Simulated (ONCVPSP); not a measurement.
Pseudopotential generation for copper: ONCV, Wu-Cohen, scalar-relativistic.

Input for ONCVPSP 4.0.1:

```
# ATOM AND REFERENCE CONFIGURATION
# atsym  z   nc   nv     iexc    psfile
  Cu 29.00    3    4  -118130      upf
#
#   n    l    f
    1    0    2.00
    2    0    2.00
    2    1    6.00
    3    0    2.00
    3    1    6.00
    3    2   10.00
    4    0    1.00
#
# PSEUDOPOTENTIAL AND OPTIMIZATION
# lmax
    2
#
#   l,   rc,      ep,       ncon, nbas, qcut
    0    1.40    0.00    4    7   10.40
    1    0.85    0.00    4    8   17.90
    2    0.75    0.00    4    8   11.30
#
# LOCAL POTENTIAL
# lloc, lpopt,  rc(5),   dvloc0
    2    5    0.75    0.00
#
# VANDERBILT-KLEINMAN-BYLANDER PROJECTORs
# l, nproj, debl
    0    2    0.50
    1    1    2.30
    2    0    1.70
#
# MODEL CORE CHARGE
# icmod, fcfact, rcfact
    3    2.25    1.60
#
# LOG DERIVATIVE ANALYSIS
# epsh1, epsh2, depsh
   -6.00    5.00    0.04
#
# OUTPUT GRID
# rlmax, drl
    6.00    0.01
#
# TEST CONFIGURATIONS
# ncnf
    4
# nvcnf
#   n    l    f
    4
    3    0    2.00
    3    1    6.00
    3    2   10.00
    4    0    0.00
#
    4
    3    0    2.00
    3    1    6.00
    3    2    9.00
    4    0    0.00
#
    4
    3    0    2.00
    3    1    6.00
    3    2    8.00
    4    0    0.00
#
    4
    3    0    2.00
    3    1    6.00
    3    2    9.00
    4    0    1.00
#
```

Command:

```bash
oncvpsp.x < Cu.dat > Cu.out
```

Output (shortened: citation, most of the input echo, consistency checks and plot data are left out):

```
ONCVPSP  (Optimized Norm-Conservinng Vanderbilt PSeudopotential)
scalar-relativistic version 4.0.1

#   n    l    f        energy (Ha)
    1    0    2.00    -3.2518673E+02
    2    0    2.00    -3.9028378E+01
    2    1    6.00    -3.3699928E+01
    3    0    2.00    -4.2068114E+00
    3    1    6.00    -2.6480022E+00
    3    2   10.00    -1.8614002E-01
    4    0    1.00    -1.6928031E-01

Reference configufation results
  iterations    41
  all-electron total energy (Ha)   -1.65440245D+03

Begin loop to  construct optimized pseudo wave functions
and semi-local pseudopoentials for all angular momenta

Calculating optimized projector #   1

 for l=   0

    Fraction of norm inside rc  0.981026
    Optimizing pswf for qcut=  10.40 a_B^-1,  ecut=  54.05 Ha
    Residual kinetic energy error=  5.34D-08 Ha

    Energy error per electron        Cutoff
         Ha          eV             Ha
         0.01000     0.27211       12.63
         0.00100     0.02721       17.90
         0.00010     0.00272       33.89
         0.00001     0.00027       41.00

Calculating optimized projector #   2

 for l=   0

    Fraction of norm inside rc  0.058330
    Optimizing pswf for qcut=  10.40 a_B^-1,  ecut=  54.05 Ha
    Residual kinetic energy error=  7.26D-08 Ha

    Energy error per electron        Cutoff
         Ha          eV             Ha
         0.01000     0.27211        8.78
         0.00100     0.02721       14.55
         0.00010     0.00272       33.61
         0.00001     0.00027       41.92

Calculating optimized projector #   1

 for l=   1

    Fraction of norm inside rc  0.683927
    Optimizing pswf for qcut=  17.92 a_B^-1,  ecut= 160.50 Ha
    Residual kinetic energy error=  3.74D-08 Ha

    Energy error per electron        Cutoff
         Ha          eV             Ha
         0.01000     0.27211       37.85
         0.00100     0.02721       88.30
         0.00010     0.00272      111.13
         0.00001     0.00027      128.24

Calculating optimized projector #   1

 for l=   2

    Fraction of norm inside rc  0.407997
    Optimizing pswf for qcut=  11.30 a_B^-1,  ecut=  63.83 Ha
    Residual kinetic energy error=  1.22D-01 Ha

    Energy error per electron        Cutoff
         Ha          eV             Ha
         0.01000     0.27211      334.39
         0.00100     0.02721      419.49
         0.00010     0.00272      554.63

Construct Vanderbilt / Kleinmman-Bylander projectors

B matrix Hermiticity error, ll=   0
   1   2    4.2239E-04

  Orthonormal projector coefficients  3.1101E+01  9.2298E+00

Model core correction analysis
  based on d2Exc/dn_idn_j

d2excae - all-electron derivatives

   -4.292378D-02   -3.979824D-02   -2.755599D-02   -1.585951D-03
   -3.979838D-02   -3.810594D-02   -2.711625D-02   -1.896947D-03
   -2.755632D-02   -2.711645D-02   -2.435142D-02   -7.612145D-03
   -1.585963D-03   -1.896865D-03   -7.607210D-03   -3.932407D-02

d2excps - pseudofunction derivatives with no core correction

   -5.370377D-02   -4.058722D-02   -3.005372D-02   -2.242723D-03
   -4.058816D-02   -3.943635D-02   -3.024601D-02   -1.912945D-03
   -3.005446D-02   -3.024621D-02   -2.648869D-02   -7.685939D-03
   -2.242933D-03   -1.912863D-03   -7.681006D-03   -3.935269D-02

rms 2nd derivative error    3.129874E-03

rmatch, rhocmatch    0.3479   82.3018

Teter function model core charge with specified parameters

d2excps - pseudofunction derivatives with core correction

   -4.033704D-02   -3.686283D-02   -2.783478D-02   -1.578513D-03
   -3.686278D-02   -3.738207D-02   -2.871313D-02   -1.736083D-03
   -2.783491D-02   -2.871331D-02   -2.525882D-02   -7.583333D-03
   -1.578517D-03   -1.735995D-03   -7.578399D-03   -3.931962D-02

rms 2nd derivative error    1.382520E-03

Pseudoatom total energy -197.405201

Diagnostic tests using Vanderbilt-Kleinman-Bylander pseudopotentials
  1 or more projectors used as specified by nproj input data

   l    rcore       rmatch      e in        delta e   norm test  slope test

   0   1.4020244   1.4445929  -4.2068114   0.0000074   1.0002479   1.0002171
   0   1.4020244   1.4445929  -0.1692803   0.0000027   1.0000275   1.0000204

   1   0.8533421   0.8792514  -2.6480022  -0.0000741   0.9999910   1.0000421

   2   0.7526024   0.7754530  -0.1861400   0.0000413   1.0000215   0.9999792

 Testing for bound ghosts
   n   l    E NL Schr. Eq   E Basis Diag.   E Cutoff

   1   0       -4.206804       -3.949825     97.13
   2   0       -0.169278       -0.049797     97.13

   2   1       -2.648076       -2.633896    305.14

 Testing for highly-localized positive-energy ghosts
       l    <radius>/rc     E Basis Diag.   E Cutoff

Test configuration 0

   n   l     f        eae           eps        diff
   1   0  2.0000 -325.18673139
   2   0  2.0000  -39.02837778
   2   1  6.0000  -33.69992770
   3   0  2.0000   -4.20681138   -4.20680397    7.42D-06
   3   1  6.0000   -2.64800221   -2.64807626   -7.41D-05
   3   2 10.0000   -0.18614002   -0.18609874    4.13D-05
   4   0  1.0000   -0.16928031   -0.16927762    2.70D-06

    Total energies and differences
      AE_ref= -1.65440245D+03  AE_tst= -1.65440245D+03  dif=  0.00D+00
      PS_ref= -1.97405201D+02  PS_tst= -1.97405201D+02  dif= -5.68D-14
      PSP excitation error=  5.68D-14

Test configuration 1

   n   l     f        eae           eps        diff
   1   0  2.0000 -325.50272645
   2   0  2.0000  -39.33419321
   2   1  6.0000  -34.00663895
   3   0  2.0000   -4.52245347   -4.52164232    8.11D-04
   3   1  6.0000   -2.96494999   -2.96458313    3.67D-04
   3   2 10.0000   -0.50194352   -0.50184083    1.03D-04

    Total energies and differences
      AE_ref= -1.65440245D+03  AE_tst= -1.65410497D+03  dif=  2.97D-01
      PS_ref= -1.97405201D+02  PS_tst= -1.97107771D+02  dif=  2.97D-01
      PSP excitation error=  4.51D-05

Test configuration 2

   n   l     f        eae           eps        diff
   1   0  2.0000 -326.12900471
   2   0  2.0000  -39.97268432
   2   1  6.0000  -34.64369959
   3   0  2.0000   -5.14641663   -5.14763408   -1.22D-03
   3   1  6.0000   -3.58391212   -3.58460493   -6.93D-04
   3   2  9.0000   -1.08919389   -1.08957889   -3.85D-04

    Total energies and differences
      AE_ref= -1.65440245D+03  AE_tst= -1.65332079D+03  dif=  1.08D+00
      PS_ref= -1.97405201D+02  PS_tst= -1.96323441D+02  dif=  1.08D+00
      PSP excitation error= -1.04D-04

Test configuration 3

psatom: WARNING lschvkbb convergence error n,l,iter=   3   2   3
ea(ii),et,emin,emax -1.860987E-01 -2.047086E-01 -2.047086E-01 -2.047086E-01
run_config: WARNING for fully non-local PS atom, stg. 1
 WARNING no output for configuration 4

Test configuration 4

   n   l     f        eae           eps        diff
   1   0  2.0000 -325.72627163
   2   0  2.0000  -39.58181117
   2   1  6.0000  -34.25182644
   3   0  2.0000   -4.74759593   -4.74908804   -1.49D-03
   3   1  6.0000   -3.18461909   -3.18554023   -9.21D-04
   3   2  9.0000   -0.69523292   -0.69546616   -2.33D-04
   4   0  1.0000   -0.49974902   -0.49975506   -6.03D-06

    Total energies and differences
      AE_ref= -1.65440245D+03  AE_tst= -1.65397514D+03  dif=  4.27D-01
      PS_ref= -1.97405201D+02  PS_tst= -1.96977851D+02  dif=  4.27D-01
      PSP excitation error= -4.30D-05
```

The run took about 2.9 s on one core of a shared server CPU.
